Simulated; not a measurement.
Two isomers of C2H7NSi: A = `C=C(N)[SiH3]`, B = `CC1N[SiH2]1`.

Isolated molecules relaxed with PBE0-D4/def2-TZVP; ΔE leaves out vibrations. CBS: MP2 limit from def2 TZ/QZ plus the TZ coupled-cluster correction, frozen cores. DFT in def2-TZVPP. B3LYP here is the variant with VWN-RPA as its local correlation; programs differ in this. One conformer a species, not always the lowest.

Task: Which is lower in electronic energy at CCSD(T)/CBS, and by how much? (Estimate.)

Result: The calculation gave: A, by 4.3 kcal/mol.

Task: Give E(B) − E(A) in kcal/mol with MP2/def2-TZVPP, B3LYP-D4, r2SCAN-D4, HF/def2-TZVPP, PBE0-D4, PBE-D4, CCSD/def2-TZVPP. (An estimate is asked.)

Result: Computed: MP2/def2-TZVPP 2.6, B3LYP-D4 7.3, r2SCAN-D4 4.0, HF/def2-TZVPP 10.0, PBE0-D4 3.3, PBE-D4 4.0, CCSD/def2-TZVPP 4.7. None reverses the order clearly.

Task: Does the order hold for the free energy at 298.15 K (harmonic terms from PBE0-D4)? (Estimate.)

Result: the program gave: Yes: G(B) − G(A) = +6.6 kcal/mol, for one conformer each.

Largest T1 diagnostic: 0.012.

From BLYP to BHLYP (50 % exact exchange), in def2-TZVPP and without D4, E(B) − E(A) moves by −1.2 kcal/mol. Leaving LDA and LC-ωPBE aside and taking each functional with its dispersion term where it has one, the values, not all of them listed here, spread over 6.0 kcal/mol, from PBE-QIDH to BLYP-D4. LDA lies −2.0 kcal/mol from PBE without D4.

Wall times of runs on species here (11 atoms): BLYP-D4/def2-TZVPP single point (2 runs), 2.4 to 3.1 s each; PBE0-D4/def2-TZVPP single point (2 runs), 3 to 4.2 s each; r2SCAN-D4/def2-TZVPP single point (2 runs), 4.8 to 7.5 s each; CCSD(T)/def2-TZVPP single point (2 runs), 4.6 to 8 min each. They ran on 2 threads of AMD EPYC 7B13 or Arm Neoverse V1. The hosts were shared, and the program was a development build.
